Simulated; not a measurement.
[Cu(SeMe)2]- (C2H6CuSe2⁻). Total charge -1; triplet. Geometry B3LYP-D4/def2-SVPD; atoms count from 1.

```
atom    x (Å)    y (Å)    z (Å)
 Cu1  -1.7007   0.5069   0.5154
 Se2  -1.9418  -1.8766   0.2034
  C3  -0.1261  -2.6607   0.0902
  H4   0.3687  -2.3284  -0.8325
  H5  -0.2205  -3.7557   0.0775
  H6   0.4763  -2.3536   0.9549
 Se7   0.6067   0.6865  -0.2057
  C8   0.6353   2.6679  -0.1978
  H9  -0.3813   3.0420  -0.3884
 H10   1.3075   3.0244  -0.9923
 H11   0.9758   3.0471   0.7753
```

The highest occupied level of the charge -1 triplet lies above zero (up to 0.20 eV). It is a level of α spin, whose loss leaves a doublet; that state wasn't run at this geometry and level. The electron is either unbound and held by the finite basis, or the level is raised by self-interaction error. At PBE0-D4/def2-TZVPD a singlet of charge -1 lies 2.59 eV below the triplet, each at its own geometry.

Problem. Estimate the Mulliken populations from the PBE0/def2-TZVPD orbitals of the program.

Solution. 
```
atom  charge (e)  spin (α − β)  d electrons
 Cu1       -0.58          1.34         9.60
 Se2       -0.20          0.35            –
  C3       -0.59          0.00            –
  H4        0.19          0.00            –
  H5        0.16          0.01            –
  H6        0.19          0.01            –
 Se7       -0.26          0.29            –
  C8       -0.51          0.00            –
  H9        0.23          0.00            –
 H10        0.17          0.01            –
 H11        0.20         -0.02            –
```
Mulliken values and Mayer orders depend strongly on the basis. With diffuse functions, as here, like atoms can get unlike values, and bond orders can come out too low or too high.

Problem. Where does the spin sit?

Solution. Summed by element: Cu 1.34, Se 0.64, C 0.00, H 0.01, of 2 unpaired in all. Largest on single atoms: Cu1 1.34, Se2 0.35, Se7 0.29.

Problem. And the Mayer bond orders between bonded heavy atoms (over 0.3)?

Solution. Cu1–Se2 0.78 (2.42 Å); Cu1–Se7 0.74 (2.42 Å); Se2–C3 0.92 (1.98 Å); Se7–C8 0.95 (1.98 Å).
